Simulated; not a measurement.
Input (CCSD(T)/def2-SVPD):

Input:
```yaml
crystal:
  periodic: [false, false, false]
  atoms:
    - {symbol: Sc, position_ang: [1.78006656, -0.02596765, -0.00707081]}
    - {symbol: Sc, position_ang: [-1.78006656, 0.02596765, 0.00707081]}
    - {symbol: Cl, position_ang: [0.02515653, 1.72560895, -0.00420409]}
    - {symbol: Cl, position_ang: [2.97813245, -0.03873820, 1.92014767]}
    - {symbol: Cl, position_ang: [2.96265020, -0.04792608, -1.94374574]}
    - {symbol: Cl, position_ang: [-0.02515653, -1.72560895, 0.00420409]}
    - {symbol: Cl, position_ang: [-2.96265020, 0.04792608, 1.94374574]}
    - {symbol: Cl, position_ang: [-2.97813245, 0.03873820, -1.92014767]}
basis:
  gaussian:
    orbitals: def2-SVPD
total_charge: 1
magnetization: {spin_polarized: true, initial_magnetization: 1}
correlation: {method: ccsd_t, electrons: outside_noble_gas}
```

End of the output:

```
determinant -116346.82827371 eV, -4275.6670763462 hartree, with singles and doubles -116376.05382062 eV, -4276.7410953853 hartree
determinant -116346.80053815 eV, -4275.6660570832 hartree, with singles and doubles -116376.01207598 eV, -4276.7395612981 hartree
determinant -116346.60102116 eV, -4275.6587249689 hartree, with singles and doubles -116375.52054748 eV, -4276.7214979590 hartree
determinant -116346.56361792 eV, -4275.6573504255 hartree, with singles and doubles -116375.80991633 eV, -4276.7321320680 hartree
determinant -116346.53842530 eV, -4275.6564246135 hartree, with singles and doubles -116375.79114535 eV, -4276.7314422473 hartree
determinant -116345.97317783 eV, -4275.6356521522 hartree, with singles and doubles -116375.30554537 eV, -4276.7135967773 hartree
determinant -116348.31481352 eV, -4275.7217056766 hartree, with singles and doubles -116376.58616142 eV, -4276.7606585490 hartree
determinant -116348.23454411 eV, -4275.7187558300 hartree, with singles and doubles -116376.46343345 eV, -4276.7561483792 hartree
determinant -116347.89678127 eV, -4275.7063432748 hartree, with singles and doubles -116376.64829014 eV, -4276.7629417374 hartree
determinant -116348.31481352 eV, -4275.7217056766 hartree, with singles and doubles -116376.63145955 eV, -4276.7623232245 hartree
determinant -116348.23454411 eV, -4275.7187558300 hartree, with singles and doubles -116376.46775680 eV, -4276.7563072595 hartree
determinant -116347.89678127 eV, -4275.7063432748 hartree, with singles and doubles -116376.66135618 eV, -4276.7634219053 hartree
determinant -116347.28860089 eV, -4275.6839930579 hartree, with singles and doubles -116376.50571476 eV, -4276.7577021886 hartree
determinant -116347.22403692 eV, -4275.6816203759 hartree, with singles and doubles -116376.41775657 eV, -4276.7544697849 hartree
determinant -116346.94222672 eV, -4275.6712640421 hartree, with singles and doubles -116376.20402127 eV, -4276.7466151573 hartree
48 core orbitals not correlated
reference -116347.89678134 eV, -4275.7063432772 hartree; 24, 23 occupied and 158, 159 virtual orbitals, 2210 factors
second order -26.86907085 eV of doubles, -0.00000000 eV of singles
coupled cluster: 10.48 GiB planned
coupled cluster: 18.51 GiB planned
cycle   1  -27.04961579 eV  change    -4.5e0 eV  update   1.4e-1
cycle   2  -28.14251247 eV  change    -1.1e0 eV  update   5.9e-2
cycle   3  -28.79752241 eV  change   -6.6e-1 eV  update   3.5e-2
cycle   4  -28.74932971 eV  change    4.8e-2 eV  update   1.3e-2
cycle   5  -28.75150030 eV  change   -2.2e-3 eV  update   7.1e-3
cycle   6  -28.76110414 eV  change   -9.6e-3 eV  update   3.9e-3
cycle   7  -28.76189895 eV  change   -7.9e-4 eV  update   2.6e-3
cycle   8  -28.76547408 eV  change   -3.6e-3 eV  update   2.0e-3
cycle   9  -28.76335005 eV  change    2.1e-3 eV  update   1.5e-3
cycle  10  -28.76337187 eV  change   -2.2e-5 eV  update   1.2e-3
cycle  11  -28.76389668 eV  change   -5.2e-4 eV  update   9.3e-4
cycle  12  -28.76541008 eV  change   -1.5e-3 eV  update   7.7e-4
cycle  13  -28.76463901 eV  change    7.7e-4 eV  update   5.4e-4
cycle  14  -28.76392250 eV  change    7.2e-4 eV  update   3.2e-4
cycle  15  -28.76453408 eV  change   -6.1e-4 eV  update   2.0e-4
cycle  16  -28.76472291 eV  change   -1.9e-4 eV  update   1.3e-4
cycle  17  -28.76466580 eV  change    5.7e-5 eV  update   1.1e-4
cycle  18  -28.76450936 eV  change    1.6e-4 eV  update   8.1e-5
cycle  19  -28.76451346 eV  change   -4.1e-6 eV  update   6.0e-5
cycle  20  -28.76460311 eV  change   -9.0e-5 eV  update   3.3e-5
cycle  21  -28.76460248 eV  change    6.3e-7 eV  update   1.9e-5
cycle  22  -28.76460631 eV  change   -3.8e-6 eV  update   1.4e-5
perturbative correction -1.12239820 eV, -0.0412473731 hartree
WARN: these amplitudes may be one of several solutions (largest doubles amplitude 0.07, level shift 6.23 eV)
Total energy: -116377.78378585 eV, -4276.8046704350 hartree
```

This state (charge 1, doublet) is run at the relaxed geometry of the species with charge 0 and multiplicity 1.

The program attaches cautions to this result: other roots.
